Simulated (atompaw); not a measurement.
**LDA (PW92) PAW (atompaw) dataset for tin (Sn), scalar-relativistic all-electron reference.**

atompaw 4.2.0.5 input, output lines left out:

```
Sn 50
LDA-PW scalarrelativistic loggrid 1500 logderivrange -12 5 426
5 5 4 0 0 0
5 1 2
0 0 0
c
c
c
v
v
c
c
v
v
c
v
2
1.30 1.15 0.85 1.00
n
n
y
-1.25
n
custom polynom2 7 10 vanderbiltortho besselshape
3 -0.5 troulliermartins
1.25
1.10
1.15
1.30
1.30
1.05
```

All-electron outer shells of the reference configuration (LDA (PW92), scalar-relativistic, ld1.x):

| shell | level (eV) | outermost node (bohr) | outermost maximum (bohr) |
| --- | --- | --- | --- |
| 3p | -698.38 | 0.14 | 0.30 |
| 3d | -473.69 | – | 0.25 |
| 4s | -133.66 | 0.40 | 0.74 |
| 4p | -89.56 | 0.41 | 0.79 |
| 4d | -25.90 | 0.39 | 0.88 |
| 5s | -10.81 | 0.98 | 2.01 |
| 5p | -3.87 | 1.09 | 2.55 |

(1) Does this generation succeed?

Results:

(1) No. atompaw 4.2.0.5 stopped with "atompaw: The overlap operator has at least one negative eigenvalue!": the overlap operator built from these waves and projectors is not positive definite.

The atompaw run behind this lasted 3 s of wall time on one thread (processor not recorded).
